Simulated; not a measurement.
Molecular dynamics of Co₁₂C

input.yaml

```yaml
accuracy: low
crystal:
  lattice:
    - [5.02, 0.0, 0.0]
    - [-3.765, 6.521171, 0.0]
    - [0.0, 0.0, 4.07122]
  atoms:
    - { symbol: Co, position: [-0.0041285, -0.00483093, 0.00239134], spin: 1.64 }
    - { symbol: Co, position: [0.15938263, 0.21187746, 0.50842961], spin: 1.18 }
    - { symbol: Co, position: [-0.01575008, 0.32748712, -0.00836779], spin: 1.13 }
    - { symbol: Co, position: [0.15899287, 0.56147818, 0.50847047], spin: 1.12 }
    - { symbol: Co, position: [0.00543244, 0.67506965, 0.00321747], spin: 1.67 }
    - { symbol: Co, position: [0.16570325, 0.88907337, 0.49880573], spin: 1.57 }
    - { symbol: Co, position: [0.49945362, 0.00100823, 0.0015258], spin: 1.57 }
    - { symbol: Co, position: [0.66030354, 0.21497935, 0.4971238], spin: 1.67 }
    - { symbol: Co, position: [0.50697416, 0.32887984, -0.00818828], spin: 1.12 }
    - { symbol: Co, position: [0.68120762, 0.56242774, 0.50845461], spin: 1.13 }
    - { symbol: Co, position: [0.50653096, 0.67827232, -0.00830513], spin: 1.18 }
    - { symbol: Co, position: [0.66943131, 0.89490761, 0.49791391], spin: 1.64 }
    - { symbol: C, position: [0.33267318, 0.44500206, 0.24998387], spin: -0.08 }
magnetization:
  spin_polarized: true
basis:
  ecutwfc: 420.0
kpoints:
  mp_grid: { grid: [3, 2, 3] }
hamiltonian:
  xc: lda
scf:
  occupations: { method: fermi_dirac, width: 0.05 }
  lower_state_search: "off"
md:
  timestep: 1.5
  n_steps: 130
  ensemble: nvt_langevin
  temperature: 1500.0
  initial_velocities: maxwell_boltzmann
  seed: 463096
  friction: 0.05
```

Launched with:

```bash
$ dft run input.yaml --threads 4 --pin off --max-ram 10240MiB --backend cpu --events-out ev --progress --plain --runs-dir out
```

It starts from a relaxed structure.

Output, in part (step lines):

```
md step     0: t =     0.00 fs  T =  1384.6 K  F+E_penalty+E_count = -60995.55888253 eV  E_kin = 2.326680 eV  (24 SCF iters)
md step     1: t =     1.50 fs  T =  1520.5 K  F+E_penalty+E_count = -60995.54010348 eV  E_kin = 2.555079 eV  (20 SCF iters)
md step     2: t =     3.00 fs  T =  1503.6 K  F+E_penalty+E_count = -60995.47867151 eV  E_kin = 2.526545 eV  (19 SCF iters)
md step     3: t =     4.50 fs  T =  1512.9 K  F+E_penalty+E_count = -60995.36256827 eV  E_kin = 2.542245 eV  (17 SCF iters)
md step     4: t =     6.00 fs  T =  1664.8 K  F+E_penalty+E_count = -60995.19350049 eV  E_kin = 2.797447 eV  (18 SCF iters)
md step     5: t =     7.50 fs  T =  1342.1 K  F+E_penalty+E_count = -60995.00278713 eV  E_kin = 2.255157 eV  (18 SCF iters)
md step     6: t =     9.00 fs  T =  1285.3 K  F+E_penalty+E_count = -60994.82685037 eV  E_kin = 2.159821 eV  (18 SCF iters)
md step     7: t =    10.50 fs  T =  1338.4 K  F+E_penalty+E_count = -60994.69227723 eV  E_kin = 2.249045 eV  (17 SCF iters)
[... lines left out ...]
md step   130: t =   195.00 fs  T =  1021.9 K  F+E_penalty+E_count = -60993.41052602 eV  E_kin = 1.717263 eV  (18 SCF iters)
```

The steps, from the saved trajectory:

| time (fs) | T (K) | potential energy less start (eV) |
| --- | --- | --- |
| 0 | 1385 | 0.000 |
| 6 | 1665 | 0.365 |
| 12 | 1127 | 0.946 |
| 18 | 932 | 1.041 |
| 24 | 1352 | 1.065 |
| 30 | 1536 | 1.706 |
| 36 | 1643 | 1.920 |
| 42 | 1831 | 1.923 |
| 48 | 1795 | 1.872 |
| 54 | 1614 | 2.030 |
| 60 | 1563 | 2.373 |
| 66 | 1456 | 2.809 |
| 72 | 1386 | 3.103 |
| 78 | 1477 | 3.027 |
| 84 | 1039 | 2.785 |
| 90 | 1468 | 2.417 |
| 96 | 1491 | 2.278 |
| 102 | 1358 | 2.275 |
| 108 | 1228 | 2.323 |
| 114 | 1293 | 2.278 |
| 120 | 1588 | 2.011 |
| 126 | 1517 | 2.117 |
| 132 | 1239 | 2.278 |
| 138 | 1085 | 2.190 |
| 144 | 1373 | 1.945 |
| 150 | 995 | 2.013 |
| 156 | 1578 | 1.978 |
| 162 | 930 | 2.038 |
| 168 | 1261 | 2.000 |
| 174 | 1202 | 1.861 |
| 180 | 1398 | 2.135 |
| 186 | 1151 | 2.337 |
| 192 | 982 | 2.144 |

The run went to its last step. The mean temperature of the second half is 15 % below the set value. A run of 0.2 ps of so small a system gives no equilibrium averages. Limits of this set-up: coarse k mesh, a small cell, in which the defect meets its images, low accuracy level.

Mean squared displacements from the first frame to the last, about the centre of mass: Co 0.06 Å², C 0.14 Å².

Last frame:

```xyz
13
Lattice="5.0200 0.0000 0.0000 -3.7650 6.5212 0.0000 0.0000 0.0000 4.0712" Properties=species:S:1:pos:R:3
Co 0.023 -0.124 0.259
Co -0.181 1.489 2.159
Co -1.473 1.933 -0.226
Co -1.583 3.554 1.848
Co -2.655 4.328 0.014
Co -2.656 5.625 2.268
Co 2.418 -0.053 0.129
Co 2.053 1.210 2.052
Co 0.991 2.082 0.051
Co 1.099 3.468 1.817
Co -0.057 4.360 -0.204
Co -0.161 6.013 2.138
C -0.434 2.921 0.751
```

Time of the run: 22 min on 4 threads of Intel(R) Xeon(R) Platinum 8488C (Sapphire Rapids), on a shared host, peak memory 1 GiB.
